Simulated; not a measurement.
C$_{3}$H$_{6}$Cl, charge +1, singlet, geometry from GFN2-xTB (a state made from the parent by changing its charge). Base run: the program with B3LYP/3-21G.

The input:
Input:
```yaml
crystal:
  periodic: [false, false, false]
  atoms:
    - {symbol: C, position_ang: [-1.07175812, 0.22592028, -1.22993607]}
    - {symbol: C, position_ang: [0.05452937, 0.08696644, -0.32398934]}
    - {symbol: C, position_ang: [1.41248998, 0.31471623, -0.78567211]}
    - {symbol: Cl, position_ang: [-0.21158326, -0.33507559, 1.24940613]}
    - {symbol: H, position_ang: [-1.38008408, 1.28080775, -1.23721118]}
    - {symbol: H, position_ang: [-0.79585246, -0.00096702, -2.26031663]}
    - {symbol: H, position_ang: [-1.94708572, -0.34181909, -0.91872643]}
    - {symbol: H, position_ang: [1.80922614, -0.63456906, -1.17219178]}
    - {symbol: H, position_ang: [2.09125907, 0.61704149, 0.01054638]}
    - {symbol: H, position_ang: [1.44788511, 1.01017346, -1.62441962]}
basis:
  gaussian:
    orbitals: 3-21G.json
hamiltonian:
  xc: b3lyp
total_charge: 1
```
The basis file holds 3-21G in the JSON format of the Basis Set Exchange.

Variants of this job, named by their change:

```csv
change,ΔE vs base (kcal/mol),<S^2>
base,0.000,0.000
charge = 2; multiplicity = 2,414.1,0.752
reference = unrestricted,0.000,0.000
charge = 2; multiplicity = 4; reference = restricted open-shell,526.9,3.750
charge = 1; multiplicity = 5,318.3,6.004
charge = 1; multiplicity = 5; reference = restricted open-shell,319.5,6.000
charge = 3; multiplicity = 1,1017.2,0.000
charge = 2; multiplicity = 4,525.6,3.755
charge = 1; multiplicity = 3; reference = restricted open-shell,96.8,2.000
charge = 1; multiplicity = 3,96.0,2.003
charge = 0; multiplicity = 2,-161.4,0.754
```

All states are at the same geometry, so the differences are vertical. Another spin state of an ion may lie lower. Anions depend strongly on diffuse functions, and one that lies above the neutral species isn't bound at this level. A row whose <S^2> is well above S(S+1) is a mixture of spin states.
